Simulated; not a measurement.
Results of a calculation; reference values are marked as such.
Bk4+, configuration [Hg] 5f7.5 6p5.5 (fractional occupations, a model configuration). Code: a radial shooting solver on a logarithmic mesh with Libxc functionals. Model: Dirac Kohn-Sham, exchange-only PBE, spin-unpolarised, spherical densities, point nucleus; open shells fill j = l - 1/2 first.

Spin-orbit splittings of the eigenvalues, e(l+1/2) - e(l-1/2), with zeta = 2 splitting/(2l+1) and mean radii in bohr:

shell  occ.  splitting (eV)  zeta (eV)  <r> j=l-1/2  <r> j=l+1/2
2p        6            5003       3335      0.04175      0.05270
3p        6            1169      779.2       0.1270       0.1467
3d       10           229.3      91.73       0.1261       0.1317
4p        6           312.9      208.6       0.2909       0.3288
4d       10           56.34      22.53       0.3234       0.3344
4f       14           15.33      4.380       0.3190       0.3243
5p        6               ?          ?       0.6215       0.7015
5d       10           11.76      4.704       0.7721       0.7995
5f      7.5           1.638     0.4679        1.119        1.147
6p      5.5           13.65      9.101        1.436        1.655

Estimate the 5p splitting.

Answer. 78.82 eV (zeta = 52.55 eV).

Time and hardware: the calculation behind this took 0.28 s on one thread of Arm Neoverse N1. The host was shared with other jobs.
